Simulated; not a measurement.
The input (input.yaml):

```yaml
crystal:
  periodic: [false, false, false]
  atoms:
    - { symbol: B, position_ang: [0.0, 0.0, 0.0] }
    - { symbol: Cl, position_ang: [0.0, 0.0, 2.21] }
    - { symbol: H, position_ang: [1.0305, 0.0, -0.595] }
    - { symbol: Cl, position_ang: [-1.6108, 0.0, -0.93] }
    - { symbol: P, position_ang: [-0.283, -2.0781, 0.6969] }
    - { symbol: H, position_ang: [-0.8502, -2.8552, -0.3476] }
    - { symbol: H, position_ang: [0.9722, -2.6288, 1.0676] }
    - { symbol: H, position_ang: [-0.1739, -1.2766, 1.8353] }
basis:
  gaussian: { orbitals: def2-SVP }
hamiltonian:
  xc: lda
relax:
  f_tol: 0.15
  max_steps: 25
  restrain:
    - { distance: [0, 4], at: 3.11, k: 30.0 }
    - { distance: [7, 1], at: 2.57, k: 30.0 }
    - { distance: [0, 1], at: 1.86, k: 30.0 }
    - { distance: [7, 4], at: 1.42, k: 30.0 }
```

Run as:

```bash
$ dft run input.yaml --threads 2 --pin off --max-ram 3072MiB --backend cpu --events-out ev --progress --plain --runs-dir out
```

Hardware: 2 threads of Intel(R) Xeon(R) 6975P-C (Granite Rapids), on a shared host.

Roughly how long does this run take, and how much memory?

8.1 s, with a peak of 0.14 GiB, for 11 ionic steps.
